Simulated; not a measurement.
Coupled-cluster run, C₇H₁₉GaN₂O, SMILES `CC(C)[O][Ga]([N](C)C)[N](C)C`.

```yaml
crystal:
  periodic: [false, false, false]
  atoms:
    - {symbol: C, position_ang: [-1.037991, -2.512749, 0.421940]}
    - {symbol: C, position_ang: [-1.906380, -1.591223, -0.416984]}
    - {symbol: C, position_ang: [-2.965047, -0.908638, 0.430251]}
    - {symbol: O, position_ang: [-1.129181, -0.661568, -1.133218]}
    - {symbol: Ga, position_ang: [0.219297, 0.300995, -0.443356]}
    - {symbol: N, position_ang: [-0.097055, 1.654028, 0.733658]}
    - {symbol: C, position_ang: [0.898881, 2.212023, 1.608353]}
    - {symbol: C, position_ang: [-1.366678, 2.324810, 0.824271]}
    - {symbol: N, position_ang: [1.862229, -0.104779, -1.102029]}
    - {symbol: C, position_ang: [3.037018, 0.710437, -0.955385]}
    - {symbol: C, position_ang: [2.095925, -1.313445, -1.848297]}
    - {symbol: H, position_ang: [-0.526778, -1.941968, 1.208440]}
    - {symbol: H, position_ang: [-0.282284, -3.002391, -0.195804]}
    - {symbol: H, position_ang: [-1.632623, -3.286046, 0.915148]}
    - {symbol: H, position_ang: [-2.417822, -2.201515, -1.174906]}
    - {symbol: H, position_ang: [-3.562987, -0.231230, -0.182424]}
    - {symbol: H, position_ang: [-2.501133, -0.329887, 1.234712]}
    - {symbol: H, position_ang: [-3.635320, -1.643197, 0.884814]}
    - {symbol: H, position_ang: [0.554084, 2.208099, 2.653410]}
    - {symbol: H, position_ang: [1.825555, 1.636240, 1.572895]}
    - {symbol: H, position_ang: [1.140428, 3.256166, 1.354319]}
    - {symbol: H, position_ang: [-2.090130, 1.886460, 0.135336]}
    - {symbol: H, position_ang: [-1.789782, 2.262178, 1.838660]}
    - {symbol: H, position_ang: [-1.276660, 3.393907, 0.578126]}
    - {symbol: H, position_ang: [2.802347, 1.658744, -0.469223]}
    - {symbol: H, position_ang: [3.479485, 0.946445, -1.934774]}
    - {symbol: H, position_ang: [3.818876, 0.211239, -0.362056]}
    - {symbol: H, position_ang: [1.162505, -1.859185, -1.995124]}
    - {symbol: H, position_ang: [2.513217, -1.093384, -2.842132]}
    - {symbol: H, position_ang: [2.808003, -1.980594, -1.338612]}
basis:
  gaussian: {orbitals: def2-TZVPP}
correlation: {method: ccsd_t}
output: {orbitals: {seedname: orbitals}}
```

```sh
$ dft run in.yaml --threads 11 --pin off --events-out ev --progress --plain --max-ram 120832MiB --backend cuda --devices 0, --max-vram 75GiB
```

Log, shortened:

```
Functional definition: HF
3687 factors; integrals over basis functions are off by at most 1.0e-3 eV
mean field evaluation 1: about -64844.1857 eV, gradient 6.3e1 eV
mean field evaluation 2: about -64844.7080 eV, gradient 6.3e1 eV
mean field evaluation 4: about -64854.1628 eV, gradient 8.4e0 eV
mean field evaluation 8: about -64854.3409 eV, gradient 5.8e-1 eV
mean field -64854.34174737 eV, -2383.3530993640 hartree, gradient 1.8e-6 eV, S^2 0.000000; 0 other end points of the search recorded, 0 dependent functions left out
19 core orbitals not correlated: weight in the atoms' cores, before any rotation towards them, 1.000 or more for the frozen orbitals, at most 0.000 for the correlated occupied ones
reference -64854.34174737 eV, -2383.3530993640 hartree; 38, 38 occupied and 567, 567 virtual orbitals, 3687 factors
second order -57.83467163 eV of doubles, -0.00000000 eV of singles
cycle   1  -58.26304411 eV  change   -4.3e-1 eV  update   1.7e-1
cycle   2  -59.74075615 eV  change    -1.5e0 eV  update   5.0e-2
cycle   3  -60.06270531 eV  change   -3.2e-1 eV  update   2.7e-2
cycle   4  -60.04155251 eV  change    2.1e-2 eV  update   7.0e-3
cycle   5  -60.03800512 eV  change    3.5e-3 eV  update   3.8e-3
cycle   6  -60.03987080 eV  change   -1.9e-3 eV  update   1.3e-3
cycle   7  -60.03910022 eV  change    7.7e-4 eV  update   5.0e-4
cycle   8  -60.03892842 eV  change    1.7e-4 eV  update   1.6e-4
cycle   9  -60.03897924 eV  change   -5.1e-5 eV  update   5.9e-5
perturbative correction -2.45900847 eV, -0.0903668945 hartree
Total energy: -64916.83973507 eV, -2385.6498580495 hartree
```

It took 97 s on 11 threads of an AMD EPYC 7R13 on a shared host and a whole NVIDIA H100 80 GB, with 3.7 GiB of host memory at the peak.

MP2 recovers 92.5 % of the CCSD(T) correlation energy and the triples give 3.9 %; T1 = 0.0125.
